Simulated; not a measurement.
Spin states of Ga(Me)(NH2) ([CH3][Ga][NH2]). Each multiplicity (2, 4) was relaxed separately from this start (or a copy with other small noise):

```xyz
8

Ga     0.4886     0.3279     1.0380
C     -0.2967     1.2515    -0.7697
H     -1.1944     1.7155    -0.5674
H     -0.3422     0.4807    -1.5308
H      0.4758     2.0288    -1.1255
N      0.4394    -1.5754     0.9276
H     -0.3124    -2.0210     0.4375
H      0.7417    -2.2080     1.5902
```

Charge 0. Energies are electronic, without zero-point terms. Only these multiplicities were tried. The multiplicity alone is fixed; the spatial state is the one that the search reached.

Question: Which multiplicity is lowest with PBE0/def2-TZVP (unrestricted), and by how much?

Answer: Doublet < quartet. The doublet lies lowest; the quartet follows 87.2 kcal/mol above it.

```csv
state,ΔE (kcal/mol),<S²>,point group,bonding,Hessian
doublet,0.0,0.75,C1,"same bonds, bent, 118°",minimum
quartet,87.2,3.76,Cs,"same bonds, bent, 88°",minimum
```

- doublet: distances Ga1–C2 1.997 Å, Ga1–N6 1.833 Å; angles at Ga1 118°.
- quartet: distances Ga1–C2 2.123 Å, Ga1–N6 2.025 Å; angles at Ga1 88°.
